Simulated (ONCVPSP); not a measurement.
**Building the ONCV potential for aluminium (Wu-Cohen, scalar-relativistic).**

```
Element                 : aluminium
Generator               : ONCVPSP 4.0.1
Type                    : optimised norm-conserving Vanderbilt (ONCV)
Functional              : Wu-Cohen
Relativity              : scalar-relativistic
Frozen core             : [Ne]
Valence charge          : 3
Reference configuration : 3s1.5 (charge +1.5)
Partial waves           : 3s: rc 2.15 bohr, ncon 3, nbas 7, qcut 3.9 1/bohr, 2 projectors, debl 2 Ha; p scattering state at 0.03 Ha: rc 2.00 bohr, ncon 3, nbas 6, qcut 4.5 1/bohr, 2 projectors, debl 2 Ha; d scattering state at 0.36 Ha: rc 2.35 bohr, ncon 5, nbas 8, qcut 4 1/bohr, 2 projectors, debl 1.3 Ha
Local potential         : polynomial inside 2.00 bohr (lpopt 5, dvloc0 0 Ha)
Core correction         : none
```

In the p channel the program set the typed energies aside and used 0.050, 2.050 Ha. In the d channel the program set the typed energies aside and used 0.050, 1.350 Ha.

All-electron outer shells of the reference configuration (Wu-Cohen, scalar-relativistic, ld1.x):

```tsv
shell	level (eV)	outermost node (bohr)	outermost maximum (bohr)
2p	-83.95	–	0.43
3s	-19.18	0.80	1.96
```

Results:

| Quantity | Value |
| --- | --- |
| Cutoffs needed | 5.3 Ha and 7.1 Ha (the cutoffs (Ha) at which the residual kinetic energy of the hardest occupied pseudo-wave falls to 1 and 0.1 mHa per electron) The cutoffs count occupied waves only; projector 2 of the d channel, the hardest unoccupied one, needs 17 Ha at the loose tolerance. |
| Ghost test | no bound ghost flagged; no localised positive-energy state flagged |
| Largest excitation error | +11 meV (all-electron minus pseudo) for 3s1 3p1, out of 4 test configurations |

Generation and tests took about 3.4 s on one core of a shared server CPU.
